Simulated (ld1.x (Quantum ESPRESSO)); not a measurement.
**molybdenum (Mo): TM pseudisation with BP86, scalar-relativistic reference atom.**

ld1.x (Quantum ESPRESSO) 7.5 was run on this input:

```
&input
   title='Mo', zed=42., rel=1, dft='BP', iswitch=3,
   config='[Kr] 4d5 5s0.75 5p0.25',
   nld=3, rlderiv=4.55, eminld=-2.0, emaxld=5.0, deld=0.02
 /
 &inputp
   pseudotype=2, tm=.true., lloc=0,
   nlcc=.false.,
   file_pseudopw='Mo.UPF', file_wfcaegen='ae.wfc', file_wfcncgen='nc.wfc', file_beta='beta', file_chi='chi'
 /
3
5P  2  1   0.25   0.00  4.20  4.20  0.0
4D  3  2   5.00   0.00  2.30  2.30  0.0
5S  1  0   0.75   0.00  2.25  2.25  0.0
 &test
   configts(1)='4d5 5s0.75 5p0.25'
 /
```

Command:

```bash
ld1.x < Mo.in > Mo.out
```

The program printed (shortened: banner, matrices, multipoles, cross overlaps and the repeated all-electron block are left out):

```
Program LD1 v.7.5
     --------------------------- All-electron run ----------------------------

     Mo
     scalar relativistic calculation

     atomic number is 42.00
     dft =BP   lsd =0 sic =0 latt =0  beta=0.20 tr2=1.0E-14
     Exchange-correlation= BP
                           (   1   1   1   1   0   0   0)
     mesh =1229 r(mesh) = 100.71859 a.u. xmin = -7.00 dx = 0.01250
     1 Ry =  13.60569312 eV, c = 137.03599908

     n l     nl                  e(Ry)          e(Ha)          e(eV)
     1 0     1S 1( 2.00)     -1457.2995      -728.6498    -19827.5701
     2 0     2S 1( 2.00)      -205.8504      -102.9252     -2800.7375
     2 1     2P 1( 6.00)      -184.0305       -92.0152     -2503.8619
     3 0     3S 1( 2.00)       -35.0668       -17.5334      -477.1087
     3 1     3P 1( 6.00)       -27.9172       -13.9586      -379.8328
     4 0     4S 1( 2.00)        -4.7672        -2.3836       -64.8610
     4 1     4P 1( 6.00)        -2.8647        -1.4323       -38.9760
     3 2     3D 1(10.00)       -16.2848        -8.1424      -221.5655
     4 2     4D 1( 5.00)        -0.3109        -0.1555        -4.2301
     5 0     5S 1( 0.75)        -0.3321        -0.1660        -4.5182
     5 1     5P 1( 0.25)        -0.1002        -0.0501        -1.3629

     final scf error:  9.6E-15 reached in  29 iterations

     Etot =   -8098.946336 Ry,   -4049.473168 Ha, -110191.778474 eV

     Ekin =    8350.648476 Ry,    4175.324238 Ha,  113616.360543 eV
     Encl =  -19515.287940 Ry,   -9757.643970 Ha, -265519.018914 eV
     Eh   =    3314.361256 Ry,    1657.180628 Ha,   45094.182153 eV
     Exc  =    -248.668129 Ry,    -124.334065 Ha,   -3383.302255 eV

     normalization and overlap integrals

     s(1S/1S) =  1.000000  <r> =   0.0352  <r2> =    0.0017  r(max) =   0.0229
     s(2S/2S) =  1.000000  <r> =   0.1537  <r2> =    0.0278  r(max) =   0.1303
     s(2P/2P) =  1.000000  <r> =   0.1339  <r2> =    0.0219  r(max) =   0.1041
     s(3S/3S) =  1.000000  <r> =   0.4289  <r2> =    0.2107  r(max) =   0.3819
     s(3P/3P) =  1.000000  <r> =   0.4306  <r2> =    0.2158  r(max) =   0.3771
     s(4S/4S) =  1.000000  <r> =   1.1069  <r2> =    1.3900  r(max) =   0.9874
     s(4P/4P) =  1.000000  <r> =   1.2374  <r2> =    1.7590  r(max) =   1.0643
     s(3D/3D) =  1.000000  <r> =   0.4153  <r2> =    0.2074  r(max) =   0.3206
     s(4D/4D) =  1.000000  <r> =   1.9905  <r2> =    5.0094  r(max) =   1.3838
     s(5S/5S) =  1.000000  <r> =   3.5508  <r2> =   14.5085  r(max) =   2.9295
     s(5P/5P) =  1.000000  <r> =   5.1590  <r2> =   31.3954  r(max) =   4.0545

     ------------------------ End of All-electron run ------------------------

     --------------------- Generating NC pseudopotential ---------------------

      Generating local pot.: lloc=0, matching radius rcloc =   2.2500

      Wfc   5P  rcut= 4.209  Using Troullier-Martins method

      Wfc   4D  rcut= 2.310  Using Troullier-Martins method

     ------------------- End of pseudopotential generation -------------------

     Computing logarithmic derivative in   4.56583
     Message from routine run_pseudo:
     Warning: convergence not achieved
     Computing logarithmic derivative in   4.56583
     Computing the partial wave expansion
       no projector for channel:   0
     R is outside the sphere for l=    1 j= 0.00
     R is outside the sphere for l=    2 j= 0.00

     ---------------------- Testing the pseudopotential ----------------------

     Mo
     scalar relativistic calculation

     atomic number is 42.00   valence charge is  6.00
     dft =BP   lsd =0 sic =0 latt =0  beta=0.20 tr2=1.0E-14
     mesh =1229 r(mesh) = 100.71859 xmin = -7.00 dx = 0.01250

     n l     nl             e AE (Ry)        e PS (Ry)    De AE-PS (Ry)
     3 2     4D   1( 5.00)       -0.31091       -0.31091        0.00000
     1 0     5S   1( 0.75)       -0.33208       -0.33208       -0.00000
     2 1     5P   1( 0.25)       -0.10017       -0.10017        0.00000

     eps = 2.3E-10  iter =201

     Etot =   -8098.946336 Ry,   -4049.473168 Ha, -110191.778474 eV
     Etotps =   -15.330335 Ry,      -7.665167 Ha,    -208.579831 eV

     Ekin =      17.644834 Ry,       8.822417 Ha,     240.070203 eV
     Encl =     -24.498038 Ry,     -12.249019 Ha,    -333.312791 eV
     Ehrt =      14.565241 Ry,       7.282621 Ha,     198.170204 eV
     Ecxc =      -3.715551 Ry,      -1.857776 Ha,     -50.552648 eV
     Epseu=     -19.326821 Ry,      -9.663411 Ha,    -262.954799 eV

     ---------------------- End of pseudopotential test ----------------------
```

Generation and configuration tests took about 3 s on one core of a shared server CPU.

Transferability test of the new file with ld1.x, input:

```
&input
   title='Mo', zed=42., rel=1, dft='BP', iswitch=2,
   config='[Kr] 4d5 5s0.75 5p0.25'
 /
 &test
   file_pseudo='Mo.UPF', nconf=8,
   configts(1)='4d5 5s0.75 5p0.25',
   configts(2)='4d5 5s1 5p0',
   configts(3)='4d5 5s0 5p0',
   configts(4)='4d4 5s0 5p0',
   configts(5)='4d5 5s0 5p1',
   configts(6)='4d5.5 5s0.5 5p0',
   configts(7)='4d3 5s0 5p0',
   configts(8)='4d4 5s1 5p1'
 /
```

```bash
ld1.x < Mo.test.in > Mo.test.out
```

Pseudopotential blocks of its output, shortened (energy terms left out; the distinct warnings before each block abridged to one line each):

```
     Warning: convergence not achieved
     ---------------------- Testing the pseudopotential ----------------------

     n l     nl             e AE (Ry)        e PS (Ry)    De AE-PS (Ry)
     3 2     4D   1( 5.00)       -0.31091       -0.31091        0.00000
     1 0     5S   1( 0.75)       -0.33208       -0.33208       -0.00000
     2 1     5P   1( 0.25)       -0.10017       -0.10017        0.00000

     eps = 4.5E-10  iter =201

     Etot =   -8098.946337 Ry,   -4049.473168 Ha, -110191.778474 eV
     Etotps =   -15.330335 Ry,      -7.665167 Ha,    -208.579831 eV

     ---------------------- End of pseudopotential test ----------------------

          Warning: convergence not achieved
     ---------------------- Testing the pseudopotential ----------------------

     n l     nl             e AE (Ry)        e PS (Ry)    De AE-PS (Ry)
     3 2     4D   1( 5.00)       -0.28628       -0.28625       -0.00002
     1 0     5S   1( 1.00)       -0.31402       -0.31419        0.00017
     2 1     5P   1( 0.00)       -0.08370       -0.08372        0.00001

     eps = 1.7E-10  iter =201

     Etot =   -8099.004099 Ry,   -4049.502049 Ha, -110192.564370 eV
     Etotps =   -15.388125 Ry,      -7.694062 Ha,    -209.366101 eV
     dEtot_ae =      -0.057762 Ry
     dEtot_ps =      -0.057790 Ry,   Delta E=       0.000027 Ry

     ---------------------- End of pseudopotential test ----------------------

          ---------------------- Testing the pseudopotential ----------------------

     n l     nl             e AE (Ry)        e PS (Ry)    De AE-PS (Ry)
     3 2     4D   1( 5.00)       -0.77555       -0.77432       -0.00124
     1 0     5S   1( 0.00)       -0.73320       -0.73299       -0.00022
     2 1     5P   1( 0.00)       -0.43547       -0.43646        0.00099

     eps = 4.3E-16  iter =  7

     Etot =   -8098.483715 Ry,   -4049.241857 Ha, -110185.484185 eV
     Etotps =   -14.867619 Ry,      -7.433809 Ha,    -202.284256 eV
     dEtot_ae =       0.462622 Ry
     dEtot_ps =       0.462716 Ry,   Delta E=      -0.000094 Ry

     ---------------------- End of pseudopotential test ----------------------

          ---------------------- Testing the pseudopotential ----------------------

     n l     nl             e AE (Ry)        e PS (Ry)    De AE-PS (Ry)
     3 2     4D   1( 4.00)       -1.53833       -1.54841        0.01008  !
     1 0     5S   1( 0.00)       -1.30333       -1.30646        0.00313
     2 1     5P   1( 0.00)       -0.92423       -0.92562        0.00139

     eps = 1.3E-16  iter = 10

     Etot =   -8097.338428 Ry,   -4048.669214 Ha, -110169.901771 eV
     Etotps =   -13.718553 Ry,      -6.859277 Ha,    -186.650429 eV
     dEtot_ae =       1.607908 Ry
     dEtot_ps =       1.611781 Ry,   Delta E=      -0.003873 Ry

     ---------------------- End of pseudopotential test ----------------------

          ---------------------- Testing the pseudopotential ----------------------

     n l     nl             e AE (Ry)        e PS (Ry)    De AE-PS (Ry)
     3 2     4D   1( 5.00)       -0.37955       -0.37968        0.00013
     1 0     5S   1( 0.00)       -0.38023       -0.37964       -0.00060
     2 1     5P   1( 1.00)       -0.13950       -0.13938       -0.00012

     eps = 1.7E-16  iter = 11

     Etot =   -8098.769346 Ry,   -4049.384673 Ha, -110189.370397 eV
     Etotps =   -15.153498 Ry,      -7.576749 Ha,    -206.173837 eV
     dEtot_ae =       0.176990 Ry
     dEtot_ps =       0.176837 Ry,   Delta E=       0.000153 Ry

     ---------------------- End of pseudopotential test ----------------------

          Warning: convergence not achieved
     ---------------------- Testing the pseudopotential ----------------------

     n l     nl             e AE (Ry)        e PS (Ry)    De AE-PS (Ry)
     3 2     4D   1( 5.50)       -0.22912       -0.22733       -0.00180
     1 0     5S   1( 0.50)       -0.28928       -0.29026        0.00098
     2 1     5P   1( 0.00)       -0.07120       -0.07220        0.00100

     eps = 4.7E-11  iter =201

     Etot =   -8098.981954 Ry,   -4049.490977 Ha, -110192.263076 eV
     Etotps =   -15.365160 Ry,      -7.682580 Ha,    -209.053647 eV
     dEtot_ae =      -0.035618 Ry
     dEtot_ps =      -0.034825 Ry,   Delta E=      -0.000793 Ry

     ---------------------- End of pseudopotential test ----------------------

          ---------------------- Testing the pseudopotential ----------------------

     n l     nl             e AE (Ry)        e PS (Ry)    De AE-PS (Ry)
     3 2     4D   1( 3.00)       -2.42384       -2.44585        0.02202  !
     1 0     5S   1( 0.00)       -1.95246       -1.97469        0.02223  !
     2 1     5P   1( 0.00)       -1.49867       -1.50455        0.00587  !

     eps = 9.4E-17  iter = 10

     Etot =   -8095.366371 Ry,   -4047.683186 Ha, -110143.070566 eV
     Etotps =   -11.729732 Ry,      -5.864866 Ha,    -159.591137 eV
     dEtot_ae =       3.579965 Ry
     dEtot_ps =       3.600603 Ry,   Delta E=      -0.020637 Ry

     ---------------------- End of pseudopotential test ----------------------

          Warning: convergence not achieved
     ---------------------- Testing the pseudopotential ----------------------

     n l     nl             e AE (Ry)        e PS (Ry)    De AE-PS (Ry)
     3 2     4D   1( 4.00)       -0.51691       -0.52429        0.00739  !
     1 0     5S   1( 1.00)       -0.43330       -0.43371        0.00040
     2 1     5P   1( 1.00)       -0.16375       -0.16242       -0.00133

     eps = 4.3E-10  iter =201

     Etot =   -8098.729426 Ry,   -4049.364713 Ha, -110188.827262 eV
     Etotps =   -15.109543 Ry,      -7.554771 Ha,    -205.575802 eV
     dEtot_ae =       0.216910 Ry
     dEtot_ps =       0.220792 Ry,   Delta E=      -0.003882 Ry

     ---------------------- End of pseudopotential test ----------------------
```
